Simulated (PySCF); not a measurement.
B3LYP has the VWN-RPA correlation part, as in Gaussian. Delta-SCF ions had no search for a lower state. Excitations are Tamm–Dancoff values on a coarser integration grid. The basis has no diffuse functions, so Rydberg states are missing or too high.

H4B2Si, SMILES `[SiH2]1BB1` (charge 0, multiplicity 1)

The numbers are results of B3LYP-D3(BJ)/def2-TZVP (PySCF), not measurements.

| Item | Result |
|---|---|
| HOMO | -6.75 eV |
| dipole moment | 1.56 D |
| HOMO–LUMO gap | 4.64 eV |
| LUMO | -2.11 eV |
| S1 excitation (TDA) | 4.20 eV |
| S1 oscillator strength | 0.000 |
| brightest of the four lowest singlets (TDA) | 4.69 eV |
| T1 excitation (TDA) | 2.67 eV |
| S1–T1 gap (TDA) | 1.53 eV |
| vertical ionisation energy (Delta-SCF) | 9.03 eV |
| total energy | -341.5573 Ha |
| cost | roughly 60 core-seconds |

Bonded distances (Å): B1–B2 1.473, B1–Si3 2.041, B1–H4 1.174, B2–Si3 2.039, B2–H5 1.174, Si3–H6 1.478, Si3–H7 1.478. Bond angles (°): B2–B1–Si3 68.8, B2–B1–H4 176.7, Si3–B1–H4 107.9, B1–B2–Si3 68.9, B1–B2–H5 176.8, Si3–B2–H5 107.9, B1–Si3–B2 42.3, B1–Si3–H6 104.3, B1–Si3–H7 146.7, B2–Si3–H6 146.6, B2–Si3–H7 104.4, H6–Si3–H7 109.0.
